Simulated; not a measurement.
Results of a calculation; reference values are marked as such.
Spin polarisation of the 5f10 shell in the einsteinium ion Es3+. Start: [Rn] 5f(up 5, down 5); electrons of 5f are moved from spin down to spin up, other shells keep equal spins. Code: a radial shooting solver on a logarithmic mesh with Libxc functionals. Model: scalar-relativistic Kohn-Sham, LDA (Slater exchange, Perdew-Wang correlation), spin-polarised, spherical densities, finite nucleus; Fermi nuclear charge, rms radius of each element as measured or else 0.836 A^(1/3) + 0.57 fm.

\begin{tabular}{lrrrrrr}
moment (Bohr magnetons) & E - E(0) (eV) & e(5f up) (eV) & e(5f down) (eV) & 6p down minus up (eV) & 6s down minus up (eV) & 5d down minus up (eV) \\ \hline
0 & 0.000 & -34.145 & -34.145 & 0.000 & 0.000 & 0.000 \\
1 & -0.140 & -34.417 & -33.857 & 0.358 & 0.501 & 0.592 \\
2 & -0.560 & -34.674 & -33.553 & 0.716 & 1.003 & 1.184 \\
3 & -1.261 & -34.915 & -33.232 & 1.075 & 1.506 & 1.777 \\
4 & -2.243 & -35.139 & -32.895 & 1.436 & 2.011 & 2.370 \\
\end{tabular}

At moment 4 the spin-polarisation energy is -2.243 eV and the 5f exchange splitting 2.245 eV, that is 0.561 eV per Bohr magneton; E = -I m^2/4 would give I = 0.561 eV.

Timing: 5 timed runs behind this took 0.25 s of wall time each, on one thread (processor not recorded).
